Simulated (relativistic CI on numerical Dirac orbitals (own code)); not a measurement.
A reference radial Dirac CI calculation of Pu88+ gave the lowest total energy -15062.29183 Ha in 36 SCF steps, from this input:

```
atom Pu  Z=94  charge=88  electrons=6
nucleus A=244  rms_radius_fm=5.8948
hamiltonian dirac-coulomb  breit=on  qed=on  c_scale=1
orbitals kli  potential=per-configuration
slater_scale 1
correlation none
mixing on
grid step=0.0125 r_max=2
scf mixing=0.4 start=green max_iterations=150 tolerance=2e-08 node_fill=0.05
configurations
  [He] 2s2 2p2
  [He] 2s 2p3
  [He] 2p4
  [He] 2s2 2p 3s
  [He] 2s2 2p 3p
end
```

One setting was then changed (and the iteration limit cut to 58), and the output read:

```
error: a configuration is listed twice
end: refused
```

(1) Which setting was changed?
A. SCF mixing
B. nuclear radius
C. Slater scale
D. configuration list

Answers

(1) D. The configuration list: repeat. The changed setting is bad on purpose; its numbers may not be properties of the ion.
